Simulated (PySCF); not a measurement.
C₂H₉AsSi.
Atom-mapped SMILES: `[CH3:1][CH2:2][AsH:3][SiH3:4]` (hydrogens: H5, H6, H7 on C1; H8, H9 on C2; H10 on As3; H11, H12, H13 on Si4)

Cartesian coordinates in Å at the PBE0-D3(BJ)/def2-SVP level; atoms count from 1:
```xyz
13
C2H9AsSi angstrom
C     -1.7439    0.1335   -0.4527
C     -1.0324   -0.8924    0.4128
As     0.1598   -0.0342    1.7593
Si     1.8278    0.6712    0.2332
H     -1.0368    0.7025   -1.0779
H     -2.4619   -0.3522   -1.1324
H     -2.3037    0.8622    0.1551
H     -1.7584   -1.4839    0.9925
H     -0.4522   -1.5980   -0.2001
H      0.9511   -1.2959    2.0981
H      1.4347    1.9739   -0.3864
H      2.0397   -0.3265   -0.8636
H      3.1114    0.8706    0.9718
```

The closed-shell ground state was solved at several levels (PySCF, density fitting, gas phase). The calculation is non-relativistic and has no spin–orbit coupling, an omission that weighs most on arsenic.

```
         level  basis functions  HOMO (eV)  LUMO (eV)  gap (eV)  dipole (D)
  PBE0/cc-pVDZ              118      -6.93       0.31      7.24        1.17
 PBE0/pcSseg-0               74      -7.06       0.30      7.36        1.34
PBE0/def2-TZVP              201      -6.99       0.04      7.03        1.17
B97-2/pcSseg-1              144      -6.82       0.12      6.94        1.15
  LDA/pcSseg-1              144      -6.10      -0.90      5.20        1.17
  PBE0/cc-pVTZ              263      -7.00       0.03      7.03        1.20
 OPBE/pcSseg-1              144      -5.99      -0.51      5.48        1.19
   PBE0/6-31G*               96      -6.90       0.30      7.20        1.34
 PBE0/def2-SVP              123      -6.97       0.30      7.27        1.18
```

(1) What might BP86/pcSseg-1 (144 basis functions) give for the same quantities?

(2) Over all these levels, which gives the widest orbital gap and which the narrowest?

(3) How much does the basis alone move the frontier levels among the 6 PBE0 rows?

(4) How far do the dipole and the HOMO energy spread over the levels?

Answers

(1) HOMO -6.10 eV, LUMO -0.77 eV, gap 5.33 eV, dipole 1.16 D.

(2) PBE0/pcSseg-0 (global hybrid, 25 % exact exchange) has the widest, 7.36 eV, and LDA/pcSseg-1 (LDA) the narrowest, 5.20 eV. Functional and basis both differ between the two, so the spread mixes both effects.

(3) The HOMO by 0.16 eV and the LUMO by 0.28 eV. By rising basis size (HOMO, LUMO in eV): pcSseg-0 -7.06, 0.30; 6-31G* -6.90, 0.30; cc-pVDZ -6.93, 0.31; def2-SVP -6.97, 0.30; def2-TZVP -6.99, 0.04; cc-pVTZ -7.00, 0.03.

(4) The dipole runs from 1.15 to 1.34 D (mean 1.21 D) and the HOMO from -7.06 to -5.99 eV.

One conformer stands for the species.

Cost: 10 timed runs behind this (inputs of 13 atoms) took 11 to 72 s of wall time each (median 23 s), on one thread of Arm Neoverse N1 or Arm Neoverse V2. For example: PBE0/pcSseg-0 NMR shielding, 11 s; PBE0/6-31G* NMR shielding, 17 s; PBE0/cc-pVDZ NMR shielding, 21 s; LDA/pcSseg-1 NMR shielding, 25 s; BP86/pcSseg-1 NMR shielding, 30 s; PBE0/cc-pVTZ NMR shielding, 72 s. Each time covers all that its run computed. The hosts were shared, so the times are rough.
